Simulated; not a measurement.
Reactions of `[BH2][Zn][OH]`.

Computed with an electronic-structure code on PBE0-D4/def2-TZVP structures; ΔE is electronic, products minus reactants. CBS: MP2 limit from def2 TZ/QZ plus the TZ coupled-cluster correction, frozen cores. This one scheme is used for every species. DFT in def2-TZVPP. B3LYP here is the variant with VWN-RPA as its local correlation; programs differ in this. For Ge, Mg outer-core shells are correlated without core-valence functions, which leaves a few kJ/mol of doubt a bond. Scalar relativity is left out up to krypton. Each species was taken in one conformer, which may not be the lowest. Close contacts that the SMILES don't draw, and that count in the energies: H···Al 1.99 Å in `B[NH][AlH][Cl]`.

| reaction | ωB97M-V (kcal/mol) | B2PLYP (kcal/mol) | PBE0-D4 (kcal/mol) | B3LYP-D4 (kcal/mol) |
| --- | --- | --- | --- | --- |
| `[BH2][Zn][OH]` + `[SiH3][NH][AlH][Cl]` → `B[NH][AlH][Cl]` + `[OH][Zn][SiH3]` | -28.4 | -27.3 | -31.4 | -27.5 |
| `[BH2][Zn][OH]` + `FC1C=C1S` → `BC1=CC1F` + `[OH][Zn][SH]` | -40.4 | -40.6 | -39.9 | -39.8 |
| `[BH2][Zn][OH]` + `CB(C)O[SiH3]` → `[OH][Zn][O][SiH3]` + `BB(C)C` | 23.3 | 21.1 | 21.7 | 22.4 |
| `[BH2][Zn][OH]` + `BC` → `C[BH][Zn][OH]` + BH₃ | 1.1 | 1.0 | 1.0 | 0.8 |
| `[BH2][Zn][OH]` + `[NH2][Ge][SH]` → `[BH2][Zn][NH2]` + `[OH][Ge][SH]` | 2.9 | 3.2 | 3.2 | 3.1 |
| `[BH2][Zn][OH]` + `CO[SiH]([SiH3])Cl` → `B[SiH]([SiH3])Cl` + `C[O][Zn][OH]` | 22.5 | 20.6 | 19.3 | 21.2 |
| `[BH2][Zn][OH]` + `COCSC` → `C[S][Zn][OH]` + `BCOC` | -27.5 | -28.4 | -27.6 | -27.3 |
| `[BH2][Zn][OH]` + `[SiH3]C[SiH2]Cl` → `[BH2][Zn][SiH3]` + `OC[SiH2]Cl` | 35.9 | 37.5 | 33.4 | 35.3 |
| `[BH2][Zn][OH]` + `CB([SiH3])BCl` → `BB(C)BCl` + `[OH][Zn][SiH3]` | -14.1 | -14.2 | -14.9 | -14.4 |
| `[BH2][Zn][OH]` + `C[CH2][Mg][CH2]C` → `[BH2][Zn][CH2]C` + `C[CH2][Mg][OH]` | -16.6 | -16.1 | -15.8 | -16.1 |

Task: Give the CCSD(T)/CBS values in the same order. (Estimate.)

Result: the program gave: -28.0, -41.8, 20.3, 0.8, 4.0, 19.7, -28.5, 38.3, -13.7, -16.0 kcal/mol.

Largest T1 diagnostic: 0.017, for `C[O][Zn][OH]`.

Wall-clock times of runs on species here (4 to 15 atoms): PBE0-D4/def2-TZVPP single point (30 runs), 0.45 to 6 s each on 2 to 4 threads, plus one NVIDIA H100 GPU for one of the runs; PBE0-D4/def2-TZVP vibrational analysis (27 runs), 3.5 s to 5.7 min each on 2 to 4 threads, plus one NVIDIA H100 GPU for one of the runs. They ran on various AMD EPYC, Arm Neoverse and Intel Xeon processors (where recorded). Some hosts and some GPUs were shared, so the times are rough. The program was a development build.
